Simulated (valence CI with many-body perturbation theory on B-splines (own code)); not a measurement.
Values are calculated unless marked as measured or tabulated.
**Og LXXXVI: magnetic and hyperfine properties of the levels**

Method: valence CI with perturbative core correlation (CI+MBPT): five valence electrons over a frozen Dirac-Fock core [Ar] 3d10, a basis of 9 s, 9 p, 8 d, 6 f, 3 g, 1 h functions for each j, with the one-electron correlation potential Σ1, the two-electron term Σ2, the three-electron term Σ3, Breit, model QED; selected CI, second order for the rest (own B-spline code, finite nucleus).

No measured spectrum was set against this ion. As an estimate, large intervals hold to a few tenths of a per cent, small ones and those within an open d or f shell to about a per cent. Among the levels kept, up to 640 cm⁻¹ of a level comes from second order outside the variational space, and about a tenth of that is noise between levels of different J, which matters for small intervals. The start configuration was taken from a lighter ion of the sequence.

A/g_I is the dipole constant over the nuclear g factor μ/I (μ in nuclear magnetons, uniformly magnetised nucleus), B/Q the quadrupole constant per barn. Both hold the static response of the core; the bare values leave it out. Large factors of s and p1/2 electrons are usually good to 5 to 10 %; those of open d and f shells near neutrality can be off by tens of per cent, and small factors of p3/2, d and f electrons come from cancelling terms and can be off by a factor of two or in sign, in half-filled shells by more. B is blank for J = 1/2, where it vanishes, and for nearly pure S terms. Energies count from the lowest level.

Levels are named by their leading jj configuration (3d3/2^4 stands for four electrons in 3d with j = 3/2), which in mixed levels can hold well under half, so a name can repeat and another be missing. Letters in brackets count levels of one name in rising energy.

| Level | E (eV) | g | A/g_I (MHz) | A/g_I bare | B/Q (MHz/b) | B/Q bare |
| --- | --- | --- | --- | --- | --- | --- |
| (4s^2 4p1/2^2 4p3/2) J=3/2 | 0.0 | 1.321 | 360000 | 345000 | 906000 | 887000 |
| (4s^2 4p1/2^2 4d3/2) J=3/2 | 323.7 | 0.780 | 198000 | 199000 | 177000 | 175000 |
| (4s^2 4p1/2^2 4d5/2) J=5/2 | 558.5 | 1.186 | 67100 | 67700 | 133000 | 128000 |
| (4s^2 4p1/2^2 4f5/2) J=5/2 | 899.1 | 0.841 | 36300 | 43500 | 30100 | 24000 |
| (4s^2 4p1/2^2 4f7/2) J=7/2 | 975.7 | 1.129 | 21900 | 24000 | 23700 | 12600 |
| (4s^2 4p1/2 4p3/2^2) J=3/2 | 1299.3 | 1.453 | -2730000 | -2680000 | 28700 | 28100 |
| (4s^2 4p1/2 4p3/2^2) J=5/2 | 1308.1 | 1.182 | 3460000 | 3370000 | 4010 | 4030 |
| (4s^2 4p1/2 4p3/2^2) J=1/2 | 1321.7 | 0.640 | 1.58e+07 | 1.55e+07 |  |  |
| (4s 4p1/2^2 4p3/2^2) J=5/2 | 1524.8 | 1.450 | 6690000 | 6520000 | 80100 | 78500 |
| (4s 4p1/2^2 4p3/2^2) J=1/2 | 1554.1 | 1.987 | 3.15e+07 | 3.07e+07 |  |  |
| (4s 4p1/2^2 4p3/2^2) J=3/2 | 1555.4 | 1.177 | -5740000 | -5610000 | -51900 | -50900 |
| (4s^2 4p1/2 4p3/2 4d3/2) J=5/2 [a] | 1619.8 | 0.955 | 2610000 | 2550000 | -75400 | -73200 |
| (4s^2 4p1/2 4p3/2 4d3/2) J=3/2 [a] | 1622.0 | 0.880 | 2450000 | 2390000 | -531000 | -520000 |
| (4s^2 4p1/2 4p3/2 4d3/2) J=1/2 [a] | 1622.3 | 0.186 | 6970000 | 6820000 |  |  |
| (4s^2 4p1/2 4p3/2 4d3/2) J=7/2 | 1630.0 | 0.999 | 2500000 | 2440000 | 1070000 | 1050000 |
| (4s^2 4p1/2 4p3/2 4d3/2) J=5/2 [b] | 1658.8 | 1.128 | -1100000 | -1070000 | 986000 | 965000 |
| (4s^2 4p1/2 4p3/2 4d3/2) J=3/2 [b] | 1662.8 | 1.176 | -118000 | -118000 | 76600 | 74300 |
| (4s^2 4p1/2 4p3/2 4d3/2) J=1/2 [b] | 1664.6 | 1.662 | 4820000 | 4700000 |  |  |
| (4s^2 4p1/2 4p3/2 4d5/2) J=7/2 [a] | 1839.5 | 1.300 | -1560000 | -1530000 | 974000 | 952000 |
| (4s 4p1/2^2 4p3/2 4d3/2) J=5/2 [a] | 1844.9 | 1.226 | 5040000 | 4910000 | 319000 | 312000 |
| (4s 4p1/2^2 4p3/2 4d3/2) J=3/2 [a] | 1845.7 | 1.226 | 2050000 | 2000000 | 24100 | 22900 |
| (4s 4p1/2^2 4p3/2 4d3/2) J=1/2 [a] | 1846.7 | 2.236 | 1.64e+07 | 1.60e+07 |  |  |
| (4s^2 4p1/2 4p3/2 4d5/2) J=9/2 | 1849.8 | 1.170 | 1920000 | 1870000 | 1030000 | 1010000 |
| (4s^2 4p1/2 4p3/2 4d5/2) J=3/2 [a] | 1853.6 | 1.312 | -3030000 | -2960000 | -377000 | -370000 |
| (4s 4p1/2^2 4p3/2 4d3/2) J=7/2 | 1855.7 | 1.199 | 4850000 | 4730000 | 1060000 | 1040000 |
| (4s^2 4p1/2 4p3/2 4d5/2) J=5/2 [a] | 1857.3 | 1.094 | 3070000 | 3000000 | -656000 | -642000 |
| (4s 4p1/2^2 4p3/2 4d3/2) J=3/2 [b] | 1873.0 | 1.005 | 2730000 | 2660000 | -483000 | -473000 |
| (4s^2 4p1/2 4p3/2 4d5/2) J=5/2 [b] | 1873.2 | 1.296 | -1860000 | -1820000 | -45200 | -44600 |
| (4s^2 4p1/2 4p3/2 4d5/2) J=7/2 [b] | 1877.3 | 1.133 | 2390000 | 2330000 | -103000 | -102000 |
| (4s 4p1/2^2 4p3/2 4d3/2) J=5/2 [b] | 1879.8 | 0.927 | -2560000 | -2500000 | 615000 | 604000 |
| (4s 4p1/2^2 4p3/2 4d3/2) J=1/2 [b] | 1882.0 | 0.539 | 5630000 | 5500000 |  |  |
| (4s^2 4p1/2 4p3/2 4d5/2) J=3/2 [b] | 1882.5 | 0.934 | 5130000 | 5020000 | 93900 | 91600 |
| (4s^2 4p1/2 4p3/2 4d5/2) J=1/2 | 1884.0 | 1.218 | -5280000 | -5150000 |  |  |
| (4s^2 4p1/2 4d3/2^2) J=5/2 | 1950.5 | 0.754 | 3220000 | 3150000 | 36300 | 35500 |
| (4s^2 4p1/2 4d3/2^2) J=1/2 | 1986.7 | 0.638 | 1.57e+07 | 1.54e+07 |  |  |
| (4s^2 4p1/2 4d3/2^2) J=3/2 | 1994.9 | 0.804 | -2910000 | -2840000 | -16100 | -15800 |
| (4s 4p1/2^2 4p3/2 4d5/2) J=9/2 | 2061.1 | 1.321 | 3740000 | 3650000 | 1040000 | 1010000 |
| (4s 4p1/2^2 4p3/2 4d5/2) J=5/2 [a] | 2080.0 | 1.354 | 6130000 | 5980000 | -531000 | -520000 |
| (4s 4p1/2^2 4p3/2 4d5/2) J=7/2 [a] | 2088.7 | 1.250 | 1320000 | 1290000 | 593000 | 579000 |
| (4s 4p1/2^2 4p3/2 4d5/2) J=3/2 [a] | 2091.9 | 1.105 | -4200000 | -4100000 | -523000 | -512000 |

The calculation behind this took 6.9 min (wall time) on one thread of Arm Neoverse N1. The host was shared with other jobs.
